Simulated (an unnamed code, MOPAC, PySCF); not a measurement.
Si29H35-NH2, neutral singlet in the gas phase. 

Cartesian coordinates (Å):
```xyz
67

N     -3.4086    -3.7014     1.1181
Si    -2.5872    -2.6397    -0.0251
Si    -3.9337    -1.3579    -1.5069
Si    -2.6027     0.1348    -2.7656
Si    -1.3482    -1.3134    -4.1404
Si     0.1128    -2.5743    -2.7840
Si    -1.3356    -3.9554    -1.5321
Si     1.4790    -1.2352    -1.4038
Si     2.8630     0.1246    -2.7453
Si     4.2129     1.5947    -1.4848
Si     2.8433     2.8463    -0.0261
Si     1.6032     4.2068    -1.5029
Si     0.1469     2.8480    -2.7689
Si     1.6258     1.5952    -4.1157
Si    -1.2280     1.4930    -1.4137
Si    -2.5831     2.8629    -0.0535
Si    -1.3397     4.2044     1.4379
Si     0.1089     2.8251     2.6903
Si    -1.3775     1.5717     4.0297
Si    -2.6160     0.1246     2.6377
Si    -3.9634     1.6095     1.3926
Si    -1.2331    -1.2324     1.2928
Si     0.0927    -2.5925     2.6886
Si     1.5768    -1.3540     4.0427
Si     2.8352     0.1036     2.6783
Si     4.1837    -1.3740     1.4262
Si     2.8099    -2.6194    -0.0332
Si     1.5496    -3.9661     1.4418
Si     1.4775     1.4757     1.3222
Si     0.1237     0.1320    -0.0532
H     -3.9377    -4.4912     0.7341
H     -3.9581    -3.2434     1.8531
H     -4.5647    -2.3108    -2.4991
H     -5.0595    -0.6479    -0.8021
H     -3.4719     1.0267    -3.6230
H     -2.3149    -2.2845    -4.7772
H     -0.6259    -0.5903    -5.2433
H      0.9975    -3.4399    -3.6519
H     -2.3117    -4.5752    -2.5072
H     -0.6027    -5.0799    -0.8525
H      3.7372    -0.7591    -3.6058
H      5.3255     0.8852    -0.7638
H      4.8382     2.5680    -2.4570
H      3.7043     3.7120     0.8654
H      0.8817     5.3202    -0.7946
H      2.5859     4.8314    -2.4658
H     -0.7287     3.7171    -3.6425
H      0.9221     0.8830    -5.2377
H      2.6059     2.5688    -4.7278
H     -3.4377     3.7400    -0.9399
H     -2.3208     4.8228     2.4065
H     -0.6121     5.3218     0.7425
H      0.9907     3.6797     3.5722
H     -2.3496     2.5456     4.6540
H     -0.6782     0.8402     5.1419
H     -3.4947    -0.7689     3.4878
H     -5.0781     0.9094     0.6651
H     -4.5864     2.5755     2.3736
H     -0.8071    -3.4398     3.5562
H      0.8787    -0.6292     5.1606
H      2.5485    -2.3309     4.6633
H      3.7085     0.9874     3.5397
H      4.8042    -2.3471     2.4014
H      5.2997    -0.6690     0.7057
H      3.6686    -3.4953    -0.9171
H      0.8279    -5.0782     0.7325
H      2.5278    -4.5915     2.4090
```
Charge 0, multiplicity 1.

All levels are single points at this geometry (PBE-D3(BJ)/def2-SVP); Pople sets use spherical d functions. Orbital energies aren't observables, and empty levels follow the basis.

B3LYP-D3(BJ)/def2-SVP in the unnamed code gives HOMO (eV) = -6.53.

Question: Estimate the HOMO (eV) from each of these levels: PBE-D3(BJ)/def2-SVP in the unnamed code; HF/STO-3G in PySCF; AM1 in MOPAC; PM3 in MOPAC; PM6 in MOPAC.

Answer: 
```tsv
level	HOMO (eV)
PBE-D3(BJ)/def2-SVP in the unnamed code	-5.64
HF/STO-3G in PySCF	-6.12
AM1 in MOPAC	-9.25
PM3 in MOPAC	-8.25
PM6 in MOPAC	-8.27
```
